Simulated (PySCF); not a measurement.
**Bk⁹⁰⁺ (berkelium, charge +90) across methods**

[He] 2s2 2p3, high-spin 4S determinant. Calculation: PySCF 2.14, in an even-tempered Gaussian basis (18 s from 84 bohr⁻², ratio 2.2; 13 p from 110 bohr⁻², ratio 2.2; 5 d from 400 bohr⁻², ratio 2.4; 5 f from 600 bohr⁻², ratio 2.4; 4 g from 890 bohr⁻², ratio 2.4); the spin-free X2C one-electron Hamiltonian (Gaussian nucleus).

| method | E (hartree) | mean ε 2s α (eV) | mean ε 2s β (eV) | mean ε 2p α (eV) | Σ⟨r²⟩ (bohr²) | ⟨S²⟩ |
| --- | --- | --- | --- | --- | --- | --- |
| PBE | -17175.44 | -35481.8 | -35345.5 | -31142.7 | 0.01484 | 3.750 |
| TPSS | -17175.22 | -35496.7 | -35352.3 | -31149.5 | 0.01484 | 3.750 |
| LDA | -17158.93 | -35452.8 | -35316.7 | -31132.4 | 0.01485 | 3.750 |
| r2SCAN | -17174.37 | -35530.1 | -35356.2 | -31173.0 | 0.01484 | 3.750 |
| B97-3 | -17174.34 | -35568.0 | -35395.5 | -31207.1 | 0.01484 | 3.750 |
| PBE0 | -17174.52 | -35562.2 | -35390.6 | -31204.4 | 0.01484 | 3.750 |
| UHF | -17171.55686 | -35802.2 | -35523.5 | -31388.6 | 0.01483 | 3.750 |

Spin-orbit coupling, which splits the p, d and f shells strongly at this Z, is absent. Spin-orbit coupling is strong in this species (close to jj coupling), so the high-spin LS determinant is a model state, not a physical level.
